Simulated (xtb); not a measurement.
Cl2F4Ga2, charge +1, doublet, at a GFN2-xTB geometry of the parent state (such geometries of metal compounds can be far from the true shape) (a state made from the parent by changing its charge; the spin is typed, not shown lowest); xtb 6.7.1 with GFN2-xTB.

xtb was given this input:
```
$ xtb mol.xyz --gfn 2 --chrg 1 --uhf 1 --json

# file mol.xyz
8

Ga     1.48853593    -0.00140692    -0.00941002
Ga    -1.48853593     0.00140692     0.00941002
Cl     0.00163966     1.67292292     0.00924832
F      2.46114585    -0.02111287     1.43230365
F      2.44287632     0.01647775    -1.46330522
Cl    -0.00163966    -1.67292292    -0.00924832
F     -2.44285519     0.00508666     1.46342443
F     -2.46116699    -0.00045154    -1.43242286
```

Task: Predict the main parts of the log of this xtb run.

Result: 
```
   ID    Z sym.   atoms
    1   31 Ga     1, 2
    2   17 Cl     3, 6
    3    9 F      4, 5, 7, 8

           -------------------------------------------------
          |                Calculation Setup                |
           -------------------------------------------------

molecular fragmentation (1/2 indicates fragments):
11111112
# atoms in fragment 1/2:     7     1
 fragment masses (1/2) :      267.35       19.00
CMA distance (Bohr)    :   5.764
constraining FC (au)   :  0.0500

           -------------------------------------------------
          |                 G F N 2 - x T B                 |
           -------------------------------------------------

          ...................................................
          :                      SETUP                      :
          :.................................................:
          :  # basis functions                  56          :
          :  # atomic orbitals                  52          :
          :  # shells                           20          :
          :  # electrons                        47          :
          :  max. iterations                   250          :
          :  Hamiltonian                  GFN2-xTB          :
          :  restarted?                      false          :
          :  GBSA solvation                  false          :
          :  PC potential                    false          :
          :  electronic temp.          300.0000000     K    :
          :  accuracy                    1.0000000          :
          :  -> integral cutoff          0.2500000E+02      :
          :  -> integral neglect         0.1000000E-07      :
          :  -> SCF convergence          0.1000000E-05 Eh   :
          :  -> wf. convergence          0.1000000E-03 e    :
          :  Broyden damping             0.4000000          :
          :  net charge                          1          :
          :  unpaired electrons                  1          :
          ...................................................

 iter      E             dE          RMSdq      gap      omega  full diag
   1    -30.0706475 -0.300706E+02  0.131E+01    6.32       0.0  T
   2    -30.1628855 -0.922380E-01  0.137E+01    5.44       1.0  T
   3    -30.1935639 -0.306784E-01  0.982E+00    5.84       1.0  T
   4    -30.1124266  0.811373E-01  0.525E+00    5.45       1.0  T
   5    -30.1837824 -0.713558E-01  0.266E+00    5.99       1.0  T
   6    -30.2097206 -0.259382E-01  0.134E+00    5.98       1.0  T
   7    -30.1903328  0.193878E-01  0.211E+00    6.01       1.0  T
   8    -30.2059587 -0.156259E-01  0.137E+00    6.02       1.0  T
   9    -30.2149425 -0.898378E-02  0.628E-01    6.05       1.0  T
  10    -30.2149637 -0.211822E-04  0.563E-01    6.03       1.0  T
  11    -30.2150771 -0.113437E-03  0.566E-01    6.03       1.0  T
  12    -30.2150918 -0.146974E-04  0.591E-01    6.04       1.0  T
  13    -30.2161273 -0.103548E-02  0.427E-01    6.04       1.0  T
  14    -30.2168773 -0.750027E-03  0.280E-01    6.04       1.0  T
  15    -30.2172323 -0.355036E-03  0.733E-02    6.05       1.0  T
  16    -30.2172320  0.359000E-06  0.565E-02    6.05       1.0  T
  17    -30.2171977  0.342768E-04  0.805E-02    6.05       1.0  T
  18    -30.2172228 -0.251075E-04  0.430E-02    6.05       1.0  T
  19    -30.2172327 -0.987248E-05  0.142E-02    6.05       2.5  T
  20    -30.2172336 -0.903212E-06  0.732E-03    6.05       4.8  T
  21    -30.2172339 -0.276895E-06  0.250E-03    6.05      14.2  T
  22    -30.2172339 -0.373786E-07  0.692E-04    6.05      51.1  T
  23    -30.2172339 -0.258254E-08  0.393E-05    6.05     900.4  T

   *** convergence criteria satisfied after 23 iterations ***

         :::::::::::::::::::::::::::::::::::::::::::::::::::::
         ::                     SUMMARY                     ::
         :::::::::::::::::::::::::::::::::::::::::::::::::::::
         :: total energy             -30.198024235707 Eh    ::
         :: gradient norm              0.012736581539 Eh/a0 ::
         :: HOMO-LUMO gap              6.047402700567 eV    ::
         ::.................................................::
         :: SCC energy               -30.217225533198 Eh    ::
         :: -> isotropic ES            0.208144918739 Eh    ::
         :: -> anisotropic ES          0.011073042806 Eh    ::
         :: -> anisotropic XC         -0.004725662332 Eh    ::
         :: -> dispersion             -0.007852726231 Eh    ::
         :: repulsion energy           0.019201297491 Eh    ::
         :: add. restraining           0.000000000000 Eh    ::
         :: total charge               1.000000000001 e     ::
         :::::::::::::::::::::::::::::::::::::::::::::::::::::

           -------------------------------------------------
          |                Property Printout                |
           -------------------------------------------------

    * Orbital Energies and Occupations

         #    Occupation            Energy/Eh            Energy/eV
      -------------------------------------------------------------
         1        2.0000           -1.3325675             -36.2610
       ...           ...                  ...                  ...
        12        2.0000           -0.7460667             -20.3015
        13        2.0000           -0.7452435             -20.2791
        14        2.0000           -0.7414976             -20.1772
        15        2.0000           -0.7404751             -20.1494
        16        2.0000           -0.7377914             -20.0763
        17        2.0000           -0.7360678             -20.0294
        18        1.9999           -0.7332049             -19.9515
        19        1.9983           -0.7303943             -19.8750
        20        1.9858           -0.7283933             -19.8206
        21        1.7831           -0.7255829             -19.7441
        22        1.7804           -0.7255683             -19.7437
        23        1.7426           -0.7253701             -19.7383
        24        1.7099           -0.7252135             -19.7341 (HOMO)
        25                         -0.5029755             -13.6867 (LUMO)
        26                         -0.4896633             -13.3244
        27                         -0.3136376              -8.5345
        28                         -0.3019126              -8.2155
        29                         -0.2986573              -8.1269
        30                         -0.2979980              -8.1089
        31                         -0.2881664              -7.8414
        32                         -0.2842435              -7.7347
        33                         -0.2820109              -7.6739
        34                         -0.2820002              -7.6736
        35                         -0.2765778              -7.5261
       ...                                ...                  ...
        52                          1.2096106              32.9152
      -------------------------------------------------------------
                  HL-Gap            0.2222380 Eh            6.0474 eV
             Fermi-level           -0.6692289 Eh          -18.2106 eV

     #   Z          covCN         q      C6AA      α(0)
     1  31 Ga       3.457     0.277   211.726    32.631
     2  31 Ga       3.457     0.277   211.726    32.631
     3  17 Cl       1.569     0.344    89.490    14.473
     4   9 F        0.693    -0.061     9.904     3.716
     5   9 F        0.693    -0.061     9.904     3.716
     6  17 Cl       1.569     0.344    89.490    14.473
     7   9 F        0.693    -0.061     9.904     3.716
     8   9 F        0.693    -0.061     9.904     3.716

 Mol. C6AA /au·bohr⁶  :       3494.115325
 Mol. C8AA /au·bohr⁸  :     224135.278986
 Mol. α(0) /au        :        109.070722

Wiberg/Mayer (AO) data.
largest (>0.10) Wiberg bond orders for each atom

 ---------------------------------------------------------------------------
     #   Z sym  total        # sym  WBO       # sym  WBO       # sym  WBO
 ---------------------------------------------------------------------------
     1  31 Ga   3.747 --     5 F    1.119     4 F    1.119     6 Cl   0.719
                             3 Cl   0.719
     2  31 Ga   3.747 --     7 F    1.119     8 F    1.119     6 Cl   0.719
                             3 Cl   0.719
     3  17 Cl   1.835 --     2 Ga   0.719     1 Ga   0.719     6 Cl   0.129
     4   9 F    1.332 --     1 Ga   1.119
     5   9 F    1.332 --     1 Ga   1.119
     6  17 Cl   1.835 --     2 Ga   0.719     1 Ga   0.719     3 Cl   0.129
     7   9 F    1.332 --     2 Ga   1.119
     8   9 F    1.332 --     2 Ga   1.119
 ---------------------------------------------------------------------------

Topologies differ in total number of bonds
Writing topology from bond orders to xtbtopo.mol

molecular dipole:
                 x           y           z       tot (Debye)
 q only:       -0.000      -0.000       0.000
   full:       -0.000      -0.000      -0.000       0.000
molecular quadrupole (traceless):
                xx          xy          yy          xz          yz          zz
 q only:       -3.360       0.011       8.205      -0.009       0.072      -4.844
  q+dip:      -13.504       0.030      17.107       0.063       0.114      -3.603
   full:       -9.701       0.027      17.764       0.010       0.143      -8.063

           -------------------------------------------------
          | TOTAL ENERGY              -30.198024235707 Eh   |
          | GRADIENT NORM               0.012736581539 Eh/α |
          | HOMO-LUMO GAP               6.047402700567 eV   |
           -------------------------------------------------

normal termination of xtb
```
